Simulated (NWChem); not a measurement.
System meant: GaNH$_{3}$F$_{3}$; SMILES of its parts N.[F][Ga]([F])[F]

Here is an NWChem input.

```
start job
memory heap 200 mb stack 900 mb global 1100 mb
geometry units angstroms noautosym nocenter noautoz
  Ga     0.000000     0.000000     0.178814
  F      0.678708     1.589640     0.484278
  F      1.037315    -1.382598     0.484278
  F     -1.716022    -0.207042     0.484278
  N      0.000000     0.000000    -1.874579
  H     -0.951147    -0.116495    -2.228033
  H      0.576461    -0.765470    -2.228033
  H      0.374686     0.881965    -2.228033
end
basis spherical
  * library def2-svp
end
dft
  xc m06-2x
  iterations 150
end
property
  shielding 4 1 2 5 6
end
task dft property
```

End of the output:

```
 Vector   37  Occ=0.000000D+00  E= 1.077034D-01
              MO Center=  2.9D-01, -4.9D-01, -2.2D+00, r^2= 3.9D+00
   Bfn.  Coefficient  Atom+Function         Bfn.  Coefficient  Atom+Function
  ----- ------------  ---------------      ----- ------------  ---------------
    95      1.497598  7 H  s                 90     -0.815708  6 H  s
   100     -0.681900  8 H  s                 82      0.601615  5 N  py
    81     -0.503740  5 N  px                79     -0.266215  5 N  py
    78      0.222989  5 N  px                16     -0.182294  1 Ga py
    15      0.153973  1 Ga px                94      0.131680  7 H  s

 center of mass
 --------------
 x =   0.00000025 y =  -0.00000000 z =   0.09174673

 moments of inertia (a.u.)
 ------------------
         592.716879344209          -0.000025686363          -0.000029561733
          -0.000025686363         592.716845765949           0.000000000000
          -0.000029561733           0.000000000000         617.990968297237

     Multipole analysis of the density
     ---------------------------------

     L   x y z        total         alpha         beta         nuclear
     -   - - -        -----         -----         ----         -------
     0   0 0 0     -0.000000    -34.000000    -34.000000     68.000000

     1   1 0 0     -0.000005     -0.000011     -0.000011      0.000017
     1   0 1 0      0.000005      0.000002      0.000002     -0.000000
     1   0 0 1     -2.593894     -0.175005     -0.175005     -2.243883

     2   2 0 0    -31.539375    -90.244169    -90.244169    148.948963
     2   1 1 0      0.000032      0.000010      0.000010      0.000013
     2   1 0 1      0.000008     -0.000004     -0.000004      0.000016
     2   0 2 0    -31.539414    -90.244197    -90.244197    148.948979
     2   0 1 1     -0.000027     -0.000013     -0.000013     -0.000000
     2   0 0 2    -17.505720    -92.340951    -92.340951    167.176183

          -----------------------------------------
          Chemical Shielding Tensors (GIAO, in ppm)
          -----------------------------------------

 ------------------------------------------------------------------------
  xm06: d2 not coded                    0
 ------------------------------------------------------------------------
 ------------------------------------------------------------------------
  current input line :
    23: task dft property
 ------------------------------------------------------------------------
 ------------------------------------------------------------------------
 This error has not yet been assigned to a category
 ------------------------------------------------------------------------
 For more information see the NWChem manual at https://nwchemgit.github.io

0: xm06: d2 not coded:Received an Error in Communication
```

Question: Find the fault in this run and fix the input.

Answer: The program stopped with an error. Cause: this functional's second derivatives, which shieldings need, aren't coded here; the fix takes a hybrid GGA instead. This input runs:
```
start job
memory heap 200 mb stack 900 mb global 1100 mb
geometry units angstroms noautosym nocenter noautoz
  Ga     0.000000     0.000000     0.178814
  F      0.678708     1.589640     0.484278
  F      1.037315    -1.382598     0.484278
  F     -1.716022    -0.207042     0.484278
  N      0.000000     0.000000    -1.874579
  H     -0.951147    -0.116495    -2.228033
  H      0.576461    -0.765470    -2.228033
  H      0.374686     0.881965    -2.228033
end
basis spherical
  * library def2-svp
end
dft
  xc pbe0
  iterations 150
end
property
  shielding 4 1 2 5 6
end
task dft property
```
It converges to -2279.98619 Ha (PBE0/def2-SVP, GIAO).
